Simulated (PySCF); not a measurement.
Method used: delta-SCF UKS SCAN, pcX-2 on the ionised atom, pcseg-1 elsewhere, spin-free X2C (PySCF). Geometries: PBE0-D3(BJ)/def2-SVP; isolated species, one conformer each. Kα1 is taken as the energy difference of the 1s-hole and 2p3/2-hole states at the ground state's geometry. For 2p shells one spin-free hole was relaxed; a mean-field spin–orbit operator and the ground-state splitting of the three 2p orbitals were then diagonalised within the shell. The shell's mean is (2 × 2p3/2 + 2p1/2)/3, and the degeneracies 2j + 1 give areas of 2:1.

```json
{"site": "silicon in `[SiH3]CC[SiH3]`", "Si 2p3/2 (eV)": "106.56"}
{"site": "silicon in `FC(F)[SiH3]`", "Si 2p3/2 (eV)": "107.40"}
{"site": "silicon in `[SiH3]P[SiH3]`", "Si 2p3/2 (eV)": "106.85"}
```

What are the Si 1s binding energies, and the Kα1 emission energies that follow?

```tsv
site	bonded to	1s (eV)	2p3/2 (eV)	Kα1 = 1s − 2p3/2 (eV)
silicon in `[SiH3]CC[SiH3]`	C and 3 H	1846.30	106.56	1739.74
silicon in `[SiH3]P[SiH3]`	3 H and P	1846.60	106.85	1739.75
silicon in `FC(F)[SiH3]`	C and 3 H	1847.10	107.40	1739.70
```

Ranges: 1s 0.80 eV, 2p3/2 0.84 eV, Kα1 0.05 eV.

Cost: 3 timed runs behind this (inputs of 8 to 14 atoms) took 13 to 30 s of wall time each, on one thread (processor not recorded).
